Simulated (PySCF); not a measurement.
Ds¹⁰⁰⁺ (darmstadtium, charge +100): Hartree-Fock from Schrödinger to Dirac-Coulomb-Breit

Occupied: 1s1/2, 2s1/2, 2p1/2, 2p3/2. Hartree-Fock calculated with PySCF 2.14 in an even-tempered Gaussian basis (18 s from 37 bohr⁻², ratio 2.3; 16 p from 45 bohr⁻², ratio 2.3), Gaussian nucleus throughout. NR is non-relativistic, sf-X2C the spin-free one-electron X2C Hamiltonian, X2C adds the bare one-electron spin-orbit term, X2C-SNSO screens it by Boettger's factors, DC is four-component Dirac-Coulomb, and the Gaunt and Breit terms are added at first order (total energies over the DC spinors, levels after relaxing the spinors in that mean field). QED terms are absent. Levels marked empty are virtual spinors of this ion.

| Hamiltonian | E (hartree) | E − E(DC) (hartree) | CPU seconds |
| --- | --- | --- | --- |
| NR | -23247.9213 | 4882.1048 | 0.38 |
| sf-X2C | -27853.8763 | 276.1498 | 0.31 |
| X2C | -28109.9183 | 20.1078 | 0.31 |
| X2C-SNSO | -28098.3112 | 31.7149 | 0.31 |
| DC | -28130.0261 | 0.0000 | 14 |
| DC+Gaunt | -28073.4547 | 56.5714 | 24 |
| DC+Breit | -28077.8524 | 52.1737 | 65 |

```csv
level (eV),NR,sf-X2C,X2C,X2C-SNSO,DC,DC+Gaunt,DC+Breit
1s1/2,-157502.5,-195166.5,-194954.5,-194964.2,-195372.0,-194435.8,-194490.7
2s1/2,-36959.2,-48433.2,-48378.2,-48380.6,-48461.6,-48339.1,-48349.9
2p1/2,-36380.0,-39730.8,-47715.0,-47486.7,-47592.4,-47382.1,-47397.1
2p3/2,-36380.0,-39730.8,-37432.7,-37469.9,-37509.2,-37402.1,-37418.3
3s1/2 (empty),-15772.0,-19421.0,-19410.6,-19411.1,-19430.8,-19397.3,-19401.8
3p1/2 (empty),-15570.1,-16967.7,-19162.8,-19102.5,-19131.0,-19077.0,-19082.8
3p3/2 (empty),-15570.1,-16967.7,-16304.2,-16315.1,-16323.9,-16295.5,-16301.3
```

```csv
interval (eV),X2C,X2C-SNSO,DC,DC+Gaunt,DC+Breit
2p3/2 − 2p1/2,10280,10020,10080,9980,9979
3p3/2 − 3p1/2,2859,2787,2807,2782,2782
```

Weight of the small component: 1s1/2 0.197, 2s1/2 0.0492, 2p1/2 0.0496, 2p3/2 0.0385, 3s1/2 0.0194, 3p1/2 0.0194, 3p3/2 0.0164.

Koopmans' value for the highest occupied level at DC+Breit: 37418.3 eV, against an ionisation energy of 37400 ± 500 eV (theoretical estimate listed by NIST; NIST Atomic Spectra Database, ionization energies); the former lacks relaxation, correlation, QED and recoil.

The whole ladder took 110 s of wall time on 1 thread of Neoverse-V2 (shared host), launched as `OMP_NUM_THREADS=1 python relrun3.py TASK.json OUT` (a driver that calls PySCF for each Hamiltonian).
